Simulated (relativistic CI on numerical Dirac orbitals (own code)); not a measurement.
**Es⁸⁸⁺: sensitivity of the levels to the model**

Base calculation: Dirac-Coulomb-Breit CI, separate exchange-only KLI orbitals for each configuration, a model potential for QED, unscaled Slater integrals.

Configuration list (outside the closed core [Ne]): 3s, 3p, 3d, 4s, 4p, 4d, 4f, 5s, 5p, 5d, 5f, 5g, 6s, 6p, 6d, 7s, 7p. Levels of other configurations are missing.

Variants: (1) non-relativistic limit; (2) one mean potential for all configurations. Shifts of the energy above 3s 2S_1/2, in eV, for the lowest level and the first level of each name with at least 55 % of one term (blank where a level changes its place among those of its configuration and J or its character, or is not in the variant):

```
     Level     Base      Δ(1)   Δ(2)
 3s 2S_1/2     0.00      0.00   0.00
3p 2P°_1/2   259.54    -78.06  +0.28
3p 2P°_3/2  1829.76  -1648.28  +0.27
 3d 2D_3/2  2097.35  -1669.74  -0.21
 3d 2D_5/2  2418.19  -1990.58  -0.21
 4s 2S_1/2  6774.74  -1188.12  -0.73
4p 2P°_1/2  6880.18  -1216.56  -0.58
4p 2P°_3/2  7522.24  -1858.62  -0.60
 4d 2D_3/2  7623.40  -1864.75  -0.81
 4d 2D_5/2  7762.02  -2003.38  -0.81
4f 2F°_5/2  7810.74  -1994.36  -1.13
4f 2F°_7/2  7872.10  -2055.72  -1.12
 5s 2S_1/2  9755.86  -1626.75  -0.91
5p 2P°_1/2  9808.10  -1639.64  -0.81
```

At this charge energies of transitions that change n are usually good to better than 1 %, and those within a shell (Δn = 0) to a few per cent.

Ionisation energy from the two ground configurations alone: base 14657.2 eV. The NIST ASD value (theoretical) is 14700 eV.

Timing: 3 timed runs behind this took 0.23 to 0.78 s of wall time each, on one thread (processor not recorded).
